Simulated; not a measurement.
The same redistribution along the group Mg, Zn, Cd.

Computed with an electronic-structure code on PBE0-D4/def2-TZVP structures; ΔE is electronic, products minus reactants. CCSD(T)/CBS is the MP2 limit (def2-TZVPP, def2-QZVPP) plus CCSD(T) − MP2 in def2-TZVPP, frozen cores. DFT in def2-TZVPP. B3LYP here is the variant with VWN-RPA as its local correlation; programs differ in this. Elements past krypton have def2 core potentials. For Cd, Ga, Mg outer-core shells are correlated without core-valence functions, which leaves a few kJ/mol of doubt a bond. Scalar relativity is left out up to krypton. One conformer a species, not always the lowest.

```
                                                                               reaction  B3LYP-D4 (kJ/mol)
`[SiH3][O][Mg][Cl]` + `[OH][Ga]([SH])[Cl]` → `[Cl][Mg][Cl]` + `[OH][Ga]([SH])[O][SiH3]`                  3
`[SiH3][O][Zn][Cl]` + `[OH][Ga]([SH])[Cl]` → `[Cl][Zn][Cl]` + `[OH][Ga]([SH])[O][SiH3]`                -25
`[SiH3][O][Cd][Cl]` + `[OH][Ga]([SH])[Cl]` → `[Cl][Cd][Cl]` + `[OH][Ga]([SH])[O][SiH3]`                -46
```

(1) Give the CCSD(T)/CBS values in the same order. (An estimate is asked.)

Largest T1 diagnostic: 0.015, for `[SiH3][O][Zn][Cl]`.

Answers

(1) The calculation gave: 5, -28, -50 kJ/mol.

Wall times of runs on species here (3 to 10 atoms): PBE0-D4/def2-TZVPP single point (8 runs), 0.85 to 5.5 s each; PBE0-D4/def2-TZVP vibrational analysis (7 runs), 5.5 s to 3 min each. They ran on 2 to 4 threads of various AMD EPYC and Arm Neoverse processors (where recorded). Some hosts were shared with other jobs. The program was a development build.
